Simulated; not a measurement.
The gradient vanishes at this geometry of Ti(OH)4 (point group C2v).

```xyz
9

Ti    -0.0001     0.5046     0.0000
O      1.4571     1.5858     0.0000
H      2.4031     1.4467     0.0000
O     -1.0910    -1.1649     0.0001
H     -1.1717    -2.1197    -0.0001
O     -1.4578     1.5853     0.0000
H     -2.4038     1.4461     0.0000
O      1.0916    -1.1644     0.0001
H      1.1725    -2.1192     0.0000
```
Charge 0, spin multiplicity 3.

**Question.** A frequency calculation with PBE0/def2-TZVP, unrestricted as run follows. What does it show?

**Answer.** Saddle of order 2, 368i, 186i cm⁻¹. Harmonic wavenumbers (cm⁻¹): 368i, 186i, 32, 147, 158, 215, 282, 353, 399, 403, 423, 452 (the lowest ones). The lowest imaginary mode moves mainly H5, H9. Stepping along it and relaxing lowers the energy by 12.2 kcal/mol: the bonds are kept (that point against this one: sorted bond angles differing by up to 45°), and the point group is then C2 (first-order saddle, 93i cm⁻¹). Further pushes lead 0.03 kcal/mol lower still, to a minimum (same bonds; C1). At the final point <S²> = 2.01. The multiplicity was held at 3, which is an excited state (oxygen-to-titanium charge transfer): Ti(OH)4 is a d⁰ Ti(IV) compound with a closed-shell singlet ground state, which was not computed here.
